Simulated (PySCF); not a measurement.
A mixed set of molecules. Computed, not measured: PySCF 2.14.0, density-fitted response routines, TDDFT wB97X-D/def2-SVPD, vertical, gas phase, core orbitals frozen in the response, def2 core potentials past Kr. Geometries: PBE0-D3(BJ)/def2-SVP; one conformer of each isolated species. Triplets are in the Tamm–Dancoff approximation. Atoms past krypton carry core potentials; spin–orbit coupling is left out.

**Question.** Rank by computed lowest singlet excitation energy, lowest first.
A. `c1(csc2c1[nH]cc2)/C=N\[H]` (C7H6N2S)
B. `[H][Sn]([H])([H])[P](C)C` (C2H9PSn)
C. `C[N+]#[C-]->[Cu][F]` (C2H3CuFN)
D. `COB` (CH5BO)
E. `[CH3][Cu]<-[n]1cc[nH]n1` (C3H6CuN3)

**Answer.** E (3.58 eV), A (4.42 eV), C (4.63 eV), B (5.59 eV), D (6.43 eV).

| SMILES | S1 (eV) | T1 (eV) | α (au) | HOMO (eV) | gap (eV) | S1 mainly |
| --- | --- | --- | --- | --- | --- | --- |
| [CH3][Cu]<-[n]1cc[nH]n1 | 3.58 | 3.51 | 84.8 | -7.01 | 7.47 | H→L (83%) |
| [H]/N=C\c1csc2cc[nH]c12 | 4.42 | – | 114.6 | -7.91 | 8.04 | H→L (94%) |
| C[N+]#[C-]->[Cu][F] | 4.63 | 4.33 | 53.7 | -9.10 | 9.67 | H→L/L+1 (≥91%) |
| [H][Sn]([H])([H])[P](C)C | 5.59 | 4.54 | 98.4 | -8.21 | 9.52 | H→L (68%) |
| BOC | 6.43 | 5.93 | 33.5 | -10.53 | 12.07 | H→L (97%) |

H and L stand for HOMO and LUMO; a dash means that no computed state gives the value. A slash joins orbitals within 0.01 eV of each other, whose weights are summed (≥ marks a lower bound).

- `[CH3][Cu]<-[n]1cc[nH]n1`: for S1 the Löwdin share of copper is 46% in HOMO and at most 13% in LUMO.
- `[H]/N=C\c1csc2cc[nH]c12`: Löwdin shares by element: HOMO carbon 60% or more (atoms not listed hold the other 40%); LUMO carbon 52% or more, nitrogen 18% or more (atoms not listed hold the other 30%).
- `C[N+]#[C-]->[Cu][F]`: for S1 the Löwdin share of copper is 71% in HOMO and 27% in LUMO.
- `[H][Sn]([H])([H])[P](C)C`: Löwdin shares by element: HOMO phosphorus 56%, carbon 19%, tin 13%; LUMO tin 38%, phosphorus 26%, hydrogen 20% or more (atoms not listed hold the other 16%).
- `BOC`: Löwdin shares by element: HOMO oxygen 33%, hydrogen 32% or more, boron 28%; LUMO boron 47%, oxygen 26%, hydrogen 24% or more.

Cost: 5 timed runs behind this (TDDFT wB97X-D/def2-SVPD; inputs of 8 to 16 atoms) took 18 s to 3 min of wall time each (median 56 s), on one thread of AMD EPYC or Intel Xeon Platinum 8488C (where recorded). Some hosts were shared, so the times are rough.
